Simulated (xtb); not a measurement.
H$_{3}$Cl$_{3}$HfOSi, charge +1, doublet, at a GFN2-xTB geometry (such geometries of metal compounds can be far from the true shape) (the multiplicity is a formal guess). Base run: GFN1-xTB run with xtb 6.7.1.

The xtb input:
```
$ xtb mol.xyz --gfn 1 --chrg 1 --uhf 1 --json

# file mol.xyz
9

Hf     0.33732398     0.18090763     0.14628208
Cl     1.31948758     0.75671990     2.05459739
Cl    -1.27596727    -1.39460530     0.84325737
Cl    -1.08649797     1.80773222    -0.37521080
O      0.51348368    -0.75829073    -1.52770470
Si    -0.55598941    -1.53378537    -2.42032434
H     -1.49348295    -1.96750349    -1.12879155
H      0.00862674    -2.76794381    -2.95969979
H     -1.39586725    -0.63797744    -3.22258802
```

Variants of this job, named by their change:

```tsv
change	ΔE vs base (eV)	SCF cycles
base	0.00	13
charge = 1; multiplicity = 4	3.94	21
charge = 3; multiplicity = 2	42.36	25
charge = 0; multiplicity = 1	-13.84	13
charge = 2; multiplicity = 1	18.77	20
charge = 2; multiplicity = 3	19.38	24
charge = 1; multiplicity = 6	9.75	24
```

All states are at the same geometry, so the differences are vertical. In GFN-xTB differences between charges lack an empirical shift and aren't ionisation energies, and spin states lack spin polarisation.
